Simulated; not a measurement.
Species: Cm75+. Configuration: [Ar] 3d3 (the NIST ground configuration). All-electron calculation, scalar-relativistic Kohn-Sham, r2SCAN, spin-polarised, spherical densities, finite nucleus; open shells are filled with parallel spins first (spin-orbit coupling, left out, can overturn this in heavy ions); meta-GGA in the generalised Kohn-Sham scheme; Fermi nuclear charge, rms radius 5.8153 fm. Program: a radial shooting solver on a logarithmic mesh with Libxc functionals.

Unscreened Slater integrals over Kohn-Sham orbitals (eV). They are taken over the spin-up orbitals. Empty in this configuration: 4s.

integral,value
"F0(3d,3d)",202.03
"F2(3d,3d)",104.61
"F4(3d,3d)",67.719
"F0(3d,3p)",188.23
"F2(3d,3p)",90.245
"G1(3d,3p)",95.931
"G3(3d,3p)",64.438
"F0(3d,3s)",190.64
"G2(3d,3s)",79.347
"F0(3d,2p)",255.31
"F2(3d,2p)",77.584
"G1(3d,2p)",73.518
"G3(3d,2p)",42.296
"F0(3d,4s)",119.37
"G2(3d,4s)",12.070
"F0(3p,3p)",180.57
"F2(3p,3p)",89.690
"F0(3p,3s)",182.15
"G1(3p,3s)",118.58
"F0(3p,2p)",239.76
"F2(3p,2p)",61.636
"G0(3p,2p)",25.138
"G2(3p,2p)",27.720
"F0(3p,4s)",117.05
"G1(3p,4s)",12.602
"F0(3s,3s)",184.21
"F0(3s,2p)",240.22
"G1(3s,2p)",25.638
"F0(3s,4s)",117.54
"G0(3s,4s)",9.7078
"F0(2p,2p)",493.77
"F2(2p,2p)",231.45
"F0(2p,4s)",135.62
"G1(2p,4s)",7.8193
"F0(4s,4s)",96.010

Derived for the open shells (J is the average intra-shell exchange parameter used in DFT+U). 3d: Racah B = F2/49 - 5 F4/441 = 1.367 eV, C = 35 F4/441 = 5.375 eV, C/B = 3.93, F4/F2 = 0.647, J = (F2 + F4)/14 = 12.31 eV.

Timing: the calculation behind this took 0.13 s of wall time on one thread (processor not recorded).
